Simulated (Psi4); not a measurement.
H$_{7}$Si$_{3}$, charge +1, singlet, geometry from GFN2-xTB (a state made from the parent by changing its charge); MP2/6-31G** in Psi4.

Input for Psi4:
```
memory 2 GB

molecule {
1 1
  Si    1.99021143    0.48810223   -0.27569413
  Si    0.02973324   -0.83196335   -0.18771791
  Si   -1.95702212    0.31208490    0.45284327
  H     3.42755488    0.24164392   -0.08415758
  H     2.00307832    1.91755025   -0.60949375
  H     0.09035199   -1.37894484   -1.55796462
  H     0.50634798   -1.92392707    0.68489403
  H    -3.04730110   -0.65603819    0.44410341
  H    -2.15722693    1.38834973   -0.51630882
  H    -1.70372071    0.85623309    1.78689012
}

set basis 6-31g**

energy('mp2')
print_variables()
```

### Question
Write the output that Psi4 gives for this input, abridged.

### Answer

```
    SCF Algorithm Type (re)set to DF.

   => Loading Basis Set <=

    Name: 6-31G**
    Role: ORBITAL
    Keyword: BASIS

         ---------------------------------------------------------
                                   SCF
               by Justin Turney, Rob Parrish, Andy Simmonett
                          and Daniel G. A. Smith
                              RHF Reference
         ---------------------------------------------------------

  ==> Geometry <==

    Molecular point group: c1
    Full point group: C1

    Geometry (in Angstrom), charge = 1, multiplicity = 1:

       Center              X                  Y                   Z               Mass
    ------------   -----------------  -----------------  -----------------  -----------------
         SI           1.980621217602     0.492945339278    -0.274083312783    27.976926534650
         SI           0.020143027602    -0.827120240722    -0.186107092783    27.976926534650
         SI          -1.966612332398     0.316928009278     0.454454087217    27.976926534650
         H            3.417964667602     0.246487029278    -0.082546762783     1.007825032230
         H            1.993488107602     1.922393359278    -0.607882932783     1.007825032230
         H            0.080761777602    -1.374101730722    -1.556353802783     1.007825032230
         H            0.496757767602    -1.919083960722     0.686504847217     1.007825032230
         H           -3.056891312398    -0.651195080722     0.445714227217     1.007825032230
         H           -2.166817142398     1.393192839278    -0.514698002783     1.007825032230
         H           -1.713310922398     0.861076199278     1.788500937217     1.007825032230

  Running in c1 symmetry.

  Rotational constants: A =      0.34818  B =      0.06335  C =      0.05584 [cm^-1]
  Rotational constants: A =  10438.29203  B =   1899.11411  C =   1673.93153 [MHz]
  Nuclear repulsion =  180.355583268104169

  Charge       = 1
  Multiplicity = 1
  Electrons    = 48
  Nalpha       = 24
  Nbeta        = 24

  ==> Algorithm <==

  SCF Algorithm Type is DF.
  DIIS enabled.
  MOM disabled.
  Fractional occupation disabled.
  Guess Type is SAD.
  Energy threshold   = 1.00e-08
  Density threshold  = 1.00e-08
  Integral threshold = 1.00e-12

  ==> Primary Basis <==

  Basis Set: 6-31G**
    Blend: 6-31G**
    Number of shells: 45
    Number of basis functions: 92
    Number of Cartesian functions: 92
    Spherical Harmonics?: false
[...]
  @DF-RHF Final Energy:  -870.52262761628367
    Total Energy =                       -870.5226276162836712
[...]

  //>>>>>>>>>>>>>>>>>>>>>>>>>>>>>>>>>>>//
  //               DFMP2               //
  //<<<<<<<<<<<<<<<<<<<<<<<<<<<<<<<<<<<//

   => Loading Basis Set <=

    Name: (6-31G** AUX)
    Role: RIFIT
    Keyword: DF_BASIS_MP2

	 --------------------------------------------------------
	                          DF-MP2
	      2nd-Order Density-Fitted Moller-Plesset Theory

	        Rob Parrish, Justin Turney, Andy Simmonett,
	           Ed Hohenstein, and C. David Sherrill
	 --------------------------------------------------------

   => Auxiliary Basis Set <=

  Basis Set: (6-31G** AUX)
    Blend: CC-PVDZ-RI
    Number of shells: 114
    Number of basis functions: 326
    Number of Cartesian functions: 375
    Spherical Harmonics?: true
    Max angular momentum: 3

	 --------------------------------------------------------
	                 NBF =    92, NAUX =   326
	 --------------------------------------------------------
	   CLASS    FOCC     OCC    AOCC    AVIR     VIR    FVIR
	   PAIRS       0      24      24      68      68       0
	 --------------------------------------------------------

	-----------------------------------------------------------
	 ==================> DF-MP2 Energies <====================
	-----------------------------------------------------------
	 Reference Energy          =    -870.5226276162836712 [Eh]
	 Singles Energy            =      -0.0000000000000000 [Eh]
	 Same-Spin Energy          =      -0.0449400156720856 [Eh]
	 Opposite-Spin Energy      =      -0.2506748475405976 [Eh]
	 Correlation Energy        =      -0.2956148632126832 [Eh]
	 Total Energy              =    -870.8182424794963481 [Eh]
	-----------------------------------------------------------
	 ================> DF-SCS-MP2 Energies <==================
	-----------------------------------------------------------
	 SCS Same-Spin Scale       =       0.3333333333333333 [-]
	 SCS Opposite-Spin Scale   =       1.2000000000000000 [-]
	 SCS Same-Spin Energy      =      -0.0149800052240285 [Eh]
	 SCS Opposite-Spin Energy  =      -0.3008098170487171 [Eh]
	 SCS Correlation Energy    =      -0.3157898222727457 [Eh]
	 SCS Total Energy          =    -870.8384174385564620 [Eh]
	-----------------------------------------------------------

  Variable Map:
  ----------------------------------------------------------------------------
[...]
  Array Variable Map:
  ----------------------------------------------------------------------------
[...]
[...]
```
